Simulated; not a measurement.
One geometry of CH₄F₂GeO, SMILES `[CH3][Ge]([OH])([F])[F]`, several functionals.

```yaml
crystal:
  periodic: [false, false, false]
  atoms:
    - {symbol: C, position_ang: [-1.292132, -0.309789, -0.204910]}
    - {symbol: Ge, position_ang: [0.541768, 0.224148, -0.136729]}
    - {symbol: O, position_ang: [1.320876, -0.255121, 1.352340]}
    - {symbol: F, position_ang: [1.456269, -0.410401, -1.456602]}
    - {symbol: F, position_ang: [0.734373, 1.929681, -0.324516]}
    - {symbol: H, position_ang: [-1.832856, 0.147550, 0.623069]}
    - {symbol: H, position_ang: [-1.356096, -1.394618, -0.126357]}
    - {symbol: H, position_ang: [-1.727285, 0.014537, -1.149375]}
    - {symbol: H, position_ang: [2.243583, 0.007713, 1.405879]}
basis:
  gaussian: {orbitals: def2-TZVPP}
hamiltonian: {xc: {name: BHLYP}, dispersion: d4}
output: {orbitals: {seedname: orbitals}}
```

```sh
$ dft run in.yaml --threads 4 --pin off --events-out ev --progress --plain
```

It prints (some lines left out):

```
Functional definition: BHLYP
1444 factors; their error is unknown
mean field evaluation 1: about -65095.9478 eV, gradient 7.1e1 eV
mean field evaluation 2: about -65094.4351 eV, gradient 8.1e1 eV
mean field evaluation 4: about -65103.8717 eV, gradient 1.7e0 eV
mean field evaluation 8: about -65103.8815 eV, gradient 3.9e-2 eV
mean field evaluation 16: about -65104.4827 eV, gradient 5.4e-5 eV
mean field -65104.48274828 eV, -2392.5456115959 hartree, gradient 5.4e-5 eV, S^2 0.000000; 0 other end points of the search recorded, 0 dependent functions left out
reference -65104.48290068 eV, -2392.5456171966 hartree; 34, 34 occupied and 194, 194 virtual orbitals, 1444 factors
Total energy: -65104.68267265 eV, -2392.5529586810 hartree
```

It took 2.6 s on 4 threads of a server CPU on a shared host, with 0.63 GiB of host memory at the peak.

With the line `hamiltonian: {xc: pbe, dispersion: d4}` and forces (abridged; 1.9 s):

```
Functional definition: PBE
mean field evaluation 16: about -65091.1975 eV, gradient 7.6e-4 eV
mean field -65091.19745611 eV, -2392.0573861136 hartree, gradient 6.1e-5 eV, S^2 0.000000
Total energy: -65091.35956600 eV, -2392.0633435424 hartree
Atom 0 force    -0.104154    -0.041202     0.019904 eV/Å
Atom 1 force    -0.400528    -0.153789     0.062953 eV/Å
Atom 2 force    -0.179884    -0.340432     0.585197 eV/Å
Atom 3 force     0.381955    -0.287069    -0.587496 eV/Å
Atom 4 force     0.060730     0.748688    -0.086161 eV/Å
Atom 5 force    -0.105599     0.084159     0.153914 eV/Å
Atom 6 force    -0.015725    -0.203269     0.014505 eV/Å
Atom 7 force    -0.073505     0.062650    -0.175264 eV/Å
Atom 8 force     0.436711     0.130264     0.012448 eV/Å
Dipole moment:    -0.308252    -0.179488     0.176531 e Å
```

The same input with `hamiltonian: {xc: {name: PBE-QIDH}}` (abridged; 4.5 s):

```
Functional definition: PBE-QIDH
mean field evaluation 16: about -65071.2820 eV, gradient 8.1e-5 eV
mean field -65071.28204210 eV, -2391.3255081480 hartree, gradient 4.4e-6 eV, S^2 0.000000
13 core orbitals not correlated: weight in the atoms' cores, before any rotation towards them, 1.000 or more for the frozen orbitals, at most 0.000 for the correlated occupied ones
second order -35.43345802 eV of doubles, -0.00000000 eV of singles
Total energy: -65083.09320430 eV, -2391.7595603530 hartree
```

Changing it to `hamiltonian: {xc: {name: B2PLYP}}` (abridged; 4.2 s):

```
Functional definition: B2PLYP
mean field evaluation 16: about -65083.3452 eV, gradient 1.9e-5 eV
mean field -65083.34521589 eV, -2391.7688216079 hartree, gradient 3.0e-6 eV, S^2 0.000000
13 core orbitals not correlated: weight in the atoms' cores, before any rotation towards them, 1.000 or more for the frozen orbitals, at most 0.000 for the correlated occupied ones
second order -38.06185115 eV of doubles, -0.00000000 eV of singles
Total energy: -65093.62205848 eV, -2392.1464886074 hartree
```

With the line `hamiltonian: {xc: hse06, dispersion: d4}` (abridged; 2.8 s):

```
Functional definition: HSE06
mean field evaluation 16: about -65092.4681 eV, gradient 5.2e-5 eV
mean field -65092.46812714 eV, -2392.1040824127 hartree, gradient 5.2e-5 eV, S^2 0.000000
Total energy: -65092.59485954 eV, -2392.1087397425 hartree
```

With the line `hamiltonian: {xc: {name: CAM-B3LYP}, dispersion: d4}` (abridged; 2.9 s):

```
Functional definition: CAM-B3LYP
mean field evaluation 16: about -65109.5975 eV, gradient 4.6e-5 eV
mean field -65109.59745711 eV, -2392.7335736786 hartree, gradient 4.6e-5 eV, S^2 0.000000
Total energy: -65109.73521359 eV, -2392.7386361358 hartree
```

HSE06 is the plane-wave form, built on full-range PBE exchange.
